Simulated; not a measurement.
Computed with an electronic-structure code on PBE0-D4/def2-TZVP structures; ΔE is electronic, products minus reactants. CCSD(T)/CBS is the MP2 limit (def2-TZVPP, def2-QZVPP) plus CCSD(T) − MP2 in def2-TZVPP, frozen cores. This one scheme is used for every species. DFT in def2-TZVPP. B3LYP here is the variant with VWN-RPA as its local correlation; programs differ in this. Each species was taken in one conformer, which may not be the lowest.

`C[SiH2][SiH2][SiH2]F` + H–F → `C[SiH2]F` + `F[SiH2][SiH3]`  (cleavage of the Si–Si bond)

`C[SiH2][SiH2][SiH2]F`:

```xyz
14

C     1.087   -1.302   -1.353
Si    1.536   -0.207    0.101
Si   -0.107    1.433    0.421
Si   -2.142    0.380    0.896
F    -2.357   -0.818   -0.162
H     1.831   -2.091   -1.485
H     1.040   -0.719   -2.275
H     0.112   -1.767   -1.195
H     2.858    0.446   -0.114
H     1.626   -1.008    1.354
H    -0.258    2.275   -0.800
H     0.220    2.326    1.569
H    -2.124   -0.229    2.253
H    -3.321    1.279    0.789
```

H–F:

```xyz
2

F    -0.170   -0.207    0.374
H     0.170    0.207   -0.374
```

`C[SiH2]F`:

```xyz
8

C    -0.784    0.304    0.513
Si    0.708   -0.283   -0.417
F     0.557    0.107   -1.966
H    -1.695   -0.157    0.124
H    -0.694    0.040    1.570
H    -0.889    1.389    0.441
H     1.949    0.362    0.081
H     0.848   -1.760   -0.346
```

`F[SiH2][SiH3]`:

Cartesian coordinates in Å:
```
F -0.607 0.888 -1.996
Si -0.287 -0.375 -1.057
Si 0.297 0.358 1.090
H -1.500 -1.232 -1.024
H 0.824 -1.137 -1.688
H 1.511 1.213 1.042
H 0.581 -0.839 1.928
H -0.819 1.125 1.705
```

```csv
level,ΔE (kJ/mol),difference from CCSD(T)/CBS
PBE-D4,-104.7,21.9
r2SCAN-D4,-126.9,-0.3
PBE0-D4,-109.9,16.7
B3LYP-D4,-129.3,-2.7
ωB97X-V,-131.0,-4.4
ωB97M-V,-134.2,-7.6
B2PLYP,-140.7,-14.1
PBE,-113.6,13.0
r2SCAN,-129.7,-3.1
PBE0,-118.2,8.4
B3LYP,-143.3,-16.7
HF/def2-TZVPP,-167.0,-40.4
MP2/def2-TZVPP,-130.8,-4.2
SCS-MP2/def2-TZVPP,-140.1,-13.5
CCSD/def2-TZVPP,-133.3,-6.7
CCSD(T)/def2-TZVPP,-127.6,-1.0
HF/def2-QZVPP,-169.9,-43.3
MP2/def2-QZVPP,-131.3,-4.7
SCS-MP2/def2-QZVPP,-140.5,-13.9
HF/CBS(def2),-170.3,-43.7
MP2/CBS(def2),-129.9,-3.3
CCSD/CBS(def2),-132.4,-5.8
CCSD(T)/CBS,-126.6,0
```

Largest T1 diagnostic among the species: 0.012.

From PBE to PBE0 (25 % exact exchange), in def2-TZVPP and without D4, ΔE moves by −4.5 kJ/mol. In def2-TZVPP, CCSD(T) changes the Hartree–Fock value by +39.4 kJ/mol (the triples alone add +5.8 kJ/mol) and MP2 changes it by +36.2 kJ/mol. The D4 term adds +14.1 kJ/mol with B3LYP and +8.3 kJ/mol with PBE0; it sums over pairs of atoms, weighted by their polarisabilities, and B3LYP, whose exchange is more repulsive, gets the larger term.

CCSD(T)/CBS has its own doubt, a few kJ/mol and more with outer-core shells, so smaller differences from it don't rank the levels.

Wall times of runs on species here (2 to 14 atoms): CCSD(T)/def2-QZVPP single point, 0.75 s on 2 threads; PBE0-D4/def2-TZVPP single point (4 runs), 0.15 to 2.1 s each on 2 threads, plus one NVIDIA H100 GPU for one of the runs; r2SCAN-D4/def2-TZVPP single point (4 runs), 0.5 to 3.3 s each on 2 threads, plus one NVIDIA H100 GPU for one of the runs; CCSD(T)/def2-TZVPP single point (4 runs), 0.25 to 13 s each on 2 threads, plus one NVIDIA H100 GPU for 2 of the runs; MP2/def2-QZVPP single point (3 runs), 7.5 to 11 s each on 2 threads, plus one NVIDIA H100 GPU for one of the runs; PBE0-D4/def2-TZVP vibrational analysis (3 runs), 1.2 to 59 s each on 2 threads. The processor was AMD EPYC 7R13 (where recorded). Some hosts and some GPUs were shared, so the times are rough. The program was a development build.
